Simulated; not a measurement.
Ac77+, configuration [Ne] 3s2. All-electron calculation, non-relativistic Kohn-Sham, TPSS, spin-polarised, spherical densities, point nucleus; meta-GGA in the generalised Kohn-Sham scheme; relativity is left out, which matters for an element this heavy. Program: a radial shooting solver on a logarithmic mesh with Libxc functionals.

Normalised radial functions P(r) = r R(r), r in bohr:

r             1s
0.000973  1.4900
0.00134   1.9859
0.00186   2.6322
0.002582  3.4266
0.003556  4.3274
0.004936  5.3136
0.006798  6.2021
0.009437  6.8118
0.0131    6.8340
0.01804   6.0775
0.02504   4.5443
0.03477   2.6784
0.04788   1.1658
0.06646   0.3181
0.09153   0.0491
0.1271    0.0031
0.1764    0.0001
0.2429    0.0000
0.3372    0.0000
0.4643    0.0000

1s: eigenvalue -101038 eV, 0 radial nodes, <r> = 0.0170 bohr, 90 % of the charge inside 0.0302 bohr.

The calculation behind this took 0.08 s on one thread (processor not recorded).
